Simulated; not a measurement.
Q: Species: the polonium ion Po41+. Configuration: [Kr] 4d7. Method: Dirac Kohn-Sham, BLYP, spin-unpolarised, spherical densities, finite nucleus; open shells fill j = l - 1/2 first; Fermi nuclear charge, rms radius 5.5628 fm; computed with a radial shooting solver on a logarithmic mesh with Libxc functionals. Some entries of the table are withheld. Estimate them.

orbital,occ.,eigenvalue (eV),<1/r> (bohr^-1),<r> (bohr)
1s1/2,2,(1),105.1,0.01554
2s1/2,2,-18609.79,26.11,(2)
2p1/2,2,-17967.75,26.08,0.05291
2p3/2,4,-15511.45,20.52,0.06208
3s1/2,2,-5871.964,9.650,0.1669
3p1/2,2,-5584.218,9.559,0.1575
3p3/2,4,-5022.217,8.112,0.1735
3d3/2,4,-4555.130,(3),0.1504
3d5/2,6,-4436.150,(4),0.1552
4s1/2,2,-2557.616,4.475,0.3435
4p1/2,2,-2431.010,4.394,0.3399
4p3/2,4,-2258.682,3.904,0.3651
4d3/2,4,(5),(6),0.3542
4d5/2,3,(7),(8),0.3613

A: 
(1) 1s1/2 eigenvalue (eV): -94869.20
(2) 2s1/2 <r> (bohr): 0.06468
(3) 3d3/2 <1/r> (bohr^-1): 7.994
(4) 3d5/2 <1/r> (bohr^-1): 7.678
(5) 4d3/2 eigenvalue (eV): -2056.780
(6) 4d3/2 <1/r> (bohr^-1): 3.776
(7) 4d5/2 eigenvalue (eV): -2021.053
(8) 4d5/2 <1/r> (bohr^-1): 3.670

The run behind this took 0.09 s of wall time on one thread (processor not recorded).
